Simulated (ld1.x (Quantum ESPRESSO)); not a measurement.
**LDA (PZ) RRKJ dataset for In, scalar-relativistic all-electron reference.**

ld1.x (Quantum ESPRESSO) 7.5 input, shortened:

```
&input
   title='In', zed=49., rel=1, dft='PZ', iswitch=3,
   config='[Kr] 4d10 5s1 5p2'
 /
 &inputp
   pseudotype=2, tm=.false., lloc=2,
   nlcc=.false.
 /
3
5S  1  0   1.00   0.00  2.20  2.20  0.0
5P  2  1   2.00   0.00  2.25  2.25  0.0
4D  3  2  10.00   0.00  1.15  1.15  0.0
 &test
   configts(1)='4d10 5s1 5p2'
 /
```

All-electron outer shells of the reference configuration (LDA (PZ), scalar-relativistic, ld1.x):

```json
{"shell": "4s", "level (eV)": "-121.12", "outermost node (bohr)": "0.41", "outermost maximum (bohr)": "0.77"}
{"shell": "4p", "level (eV)": "-79.71", "outermost node (bohr)": "0.42", "outermost maximum (bohr)": "0.82"}
{"shell": "4d", "level (eV)": "-20.31", "outermost node (bohr)": "0.40", "outermost maximum (bohr)": "0.94"}
{"shell": "5s", "level (eV)": "-9.48", "outermost node (bohr)": "1.02", "outermost maximum (bohr)": "2.11"}
{"shell": "5p", "level (eV)": "-3.40", "outermost node (bohr)": "1.14", "outermost maximum (bohr)": "2.74"}
```

Problem. Does this generation succeed?

Solution. No. ld1.x (Quantum ESPRESSO) 7.5 stopped with "compute_phi: phi has nodes before r_c": the RRKJ expansion in Bessel functions gave a pseudo-wave with a node inside its radius. Before that it printed "This function has    1 nodes for 0 < r <    2.188".

The run behind this lasted 0.09 s of wall time on one thread (processor not recorded).
